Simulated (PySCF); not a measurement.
# From computed data to an observable: chemical shift, span and skew from a shielding tensor

Al(F)3(SH2) (AlF3H2S), SMILES S.[F][Al]([F])[F] (of its parts, which are bonded in the computed structure), neutral, multiplicity 1. Atoms are numbered in the order given.

```xyz
7

Al     0.6660    -0.0291     0.0000
F      1.2426     1.5271     0.0000
F      0.7418    -0.8957     1.4203
F      0.7418    -0.8957    -1.4203
S     -1.8294     0.2553     0.0000
H     -1.9615    -0.6644    -0.9869
H     -1.9615    -0.6644     0.9869
```
Charge 0, spin multiplicity 1.

Geometry: B3LYP-D3(BJ)/def2-SVP.

GIAO shieldings from PBE0/pcSseg-1 (PySCF), non-relativistic, no solvent. The symmetric part of the tensor of F2 has the principal values 323.6, 329.1, 431.3 ppm. The same nucleus in CFCl3 has σ = 167.2 ppm at this level (PySCF, at its B3LYP-D3(BJ)/def2-TZVP geometry).

Task: Work out the isotropic shielding, the ¹⁹F shift against CFCl3, the span and the skew.

Result: 
σ(iso) = (σ11 + σ22 + σ33)/3 = 361.3 ppm. δ = σ(ref) − σ(iso) = 167.2 − (361.3) = -194.1 ppm.
Span Ω = σ33 − σ11 = 107.7 ppm. Skew κ = 3(σ(iso) − σ22)/Ω = 0.90. Tumbling in solution averages the tensor to δ; in a static solid the shielding alone would spread this spin-1/2 line over Ω.
